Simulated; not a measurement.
Results of a calculation; reference values are marked as such.
Question: Level of theory: non-relativistic Kohn-Sham, LDA (Slater exchange, Perdew-Wang correlation), spin-polarised, spherical densities, point nucleus (a radial shooting solver on a logarithmic mesh with Libxc functionals). Response by self-consistent Sternheimer equations with the Hartree and adiabatic LDA kernel. Estimate the static dipole polarisabilities of Cl5+ ([Ne] 3s2) and Ar6+ ([Ne] 3s2) and the C6 coefficients of the three pairs.

Answer: alpha = 2.797 and 1.995 bohr^3; C6 = 4.260 (Cl5+-Cl5+), 3.248 (Cl5+-Ar6+), 2.487 (Ar6+-Ar6+) hartree bohr^6.

Cost: two timed runs behind this needed 0.3 s of wall time each, on one thread (processor not recorded).
